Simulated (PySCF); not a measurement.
CH6Cl2GeOSi, singlet, at a GFN2-xTB geometry.

The PySCF input:
```python
from pyscf import gto, scf, dft

mol = gto.Mole()
mol.atom = '''
    C    -2.079269   -1.722343   -0.345341
    O    -1.634892   -0.439032   -0.689076
    Si   -0.380190    0.366517   -0.061822
    Cl   -0.813760    0.964430    1.822375
    Cl   -0.236205    1.930625   -1.293987
    Ge    1.539353   -0.950673    0.005788
    H    -1.237873   -2.421701   -0.297071
    H    -2.582654   -1.703194    0.623354
    H    -2.778410   -2.049049   -1.114039
    H     2.813700   -0.184485    0.102265
    H     1.693737   -1.825556   -1.199895
    H     1.559025   -1.895353    1.167747
'''
mol.basis = 'def2-sv(p)'
mol.charge = 0
mol.spin = 0
mol.verbose = 4
mol.max_memory = 1800
mol.build()

mf = dft.RKS(mol)
mf.xc = 'b3lyp'
mf = mf.density_fit(auxbasis='def2-universal-jkfit')
mf.kernel()
```

Problem. Estimate the dipole moment that DF-B3LYP/def2-SV(P) (PySCF) returns for this input.

Solution. 1.90 D

Problem. Predict the Mulliken (on the basis functions themselves) charges in atom order from DF-B3LYP/def2-SV(P).

Solution. C1 -0.05, O2 -0.43, Si3 0.66, Cl4 -0.23, Cl5 -0.19, Ge6 -0.10, H7 0.10, H8 0.10, H9 0.11, H10 0.01, H11 0.00, H12 0.00

Problem. Roughly what does it cost on one core?

Solution. very roughly 21 core-seconds.
